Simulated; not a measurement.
Bh2+, 105 electrons, occupied as [Hg] 5f14 6p4 6d4 7s1 7d2 (not the ground configuration). Method: non-relativistic Kohn-Sham, BLYP, spin-unpolarised, spherical densities, point nucleus; relativity is left out, which matters for an element this heavy; computed with a radial shooting solver on a logarithmic mesh with Libxc functionals.

Normalised radial functions P(r) = r R(r), r in bohr:

| r | 5d | 6p |
|---|---|---|
| 0.0006531 | 0.0000 | 0.0006 |
| 0.0009066 | 0.0000 | 0.0011 |
| 0.001259 | 0.0000 | 0.0021 |
| 0.001733 | 0.0001 | 0.0038 |
| 0.002406 | 0.0003 | 0.0071 |
| 0.00334 | 0.0008 | 0.0130 |
| 0.004637 | 0.0020 | 0.0233 |
| 0.006436 | 0.0049 | 0.0407 |
| 0.008935 | 0.0121 | 0.0682 |
| 0.0124 | 0.0286 | 0.1077 |
| 0.01708 | 0.0632 | 0.1546 |
| 0.02371 | 0.1336 | 0.1957 |
| 0.03292 | 0.2574 | 0.1946 |
| 0.04569 | 0.4331 | 0.1047 |
| 0.06343 | 0.5925 | -0.0838 |
| 0.08806 | 0.5602 | -0.2620 |
| 0.1222 | 0.1432 | -0.2076 |
| 0.1683 | -0.5278 | 0.1349 |
| 0.2337 | -0.8481 | 0.3871 |
| 0.3244 | -0.1840 | 0.0508 |
| 0.4503 | 0.9943 | -0.5052 |
| 0.6251 | 1.4644 | -0.3338 |
| 0.8678 | 0.9734 | 0.5103 |
| 1.205 | 0.3461 | 1.0231 |
| 1.659 | 0.0660 | 0.8086 |
| 2.303 | 0.0053 | 0.3350 |
| 3.197 | 0.0001 | 0.0700 |
| 4.438 | 0.0000 | 0.0063 |
| 6.161 | 0.0000 | 0.0002 |
| 8.552 | 0.0000 | 0.0000 |
| 11.87 | 0.0000 | 0.0000 |

5d: eigenvalue -246.72 eV, 2 radial nodes at r = 0.131, 0.342 bohr, <r> = 0.654 bohr, 90 % of the charge inside 0.942 bohr. 6p: eigenvalue -70.173 eV, 4 radial nodes at r = 0.0556, 0.151, 0.333, 0.719 bohr, <r> = 1.38 bohr, 90 % of the charge inside 1.96 bohr.

Time and hardware: the run behind this took 0.22 s of wall time on one thread (processor not recorded).
